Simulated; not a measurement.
Results of a calculation; reference values are marked as such.
Am V, configuration [Rn] 5f5 (the NIST ground configuration). Level of theory: scalar-relativistic Kohn-Sham, SCAN, spin-polarised, spherical densities, finite nucleus; open shells are filled with parallel spins first (spin-orbit coupling, left out, can overturn this in heavy ions); meta-GGA in the generalised Kohn-Sham scheme; Fermi nuclear charge, rms radius 5.9048 fm (a radial shooting solver on a logarithmic mesh with Libxc functionals).

Radial electron density D(r) = 4 pi r^2 rho(r):

```
   r/bohr * D(r) (the largest magnitude, 186, reaches the edge; | marks zero)
 0.001956 |                *
  0.00263 |                      *
 0.003508 |                            *
 0.004717 |                                  *
 0.006291 |                                       *
 0.008458 |                                        *
  0.01128 |                                      *
  0.01505 |                                   *
  0.02023 |                                     *
  0.02698 |                                             *
  0.03628 |                                                      *
  0.04838 |                                                    *
  0.06505 |                                            *
  0.08676 |                                               *
   0.1166 |                                                     *
   0.1556 |                                         *
   0.2092 |                                 *
    0.279 |                                       *
   0.3751 |                          *
   0.5003 |              *
   0.6726 |           *
   0.8971 |       *
    1.206 |    *
    1.609 |  *
    2.163 |*
    2.885 *
    3.878 *
    5.173 *
```

D(r) has 4 maxima, at r = 0.00806, 0.0403, 0.114, 0.277 bohr, and minima at 0.0164, 0.0710, 0.199 bohr, inside which lie 1.83, 10.75, 30.21 electrons.

The calculation behind this took 0.45 s on one thread (processor not recorded).
